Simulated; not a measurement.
Ra42+, 46 electrons, occupied as [Kr] 4d10. Calculated with a radial shooting solver on a logarithmic mesh with Libxc functionals: non-relativistic Kohn-Sham, TPSS, spin-polarised, spherical densities, point nucleus; meta-GGA in the generalised Kohn-Sham scheme; relativity is left out, which matters for an element this heavy.

Normalised radial functions P(r) = r R(r), r in bohr:

```
   r/bohr * 4p (the largest magnitude, 2.01, reaches the edge; | marks zero)
 0.001487                             *
 0.002148                             *
 0.003079                             *
 0.004413                             |*
 0.006326                             | *
 0.009067                             |  *
    0.013                             |    *
  0.01863                             |       *
  0.02691                             |          *
  0.03858                             |          *
  0.05529                             |      *
  0.07925                        *    |
   0.1136             *               |
   0.1628                  *          |
   0.2334                             |          *
   0.3372                             |                          *
   0.4833                             |                 *
   0.6927                             |   *
   0.9929                             *
```

4p: eigenvalue -2399.4 eV, 2 radial nodes at r = 0.0698, 0.199 bohr, <r> = 0.355 bohr, 90 % of the charge inside 0.506 bohr.

Timing: the run behind this needed 0.15 s of wall time on one thread (processor not recorded).
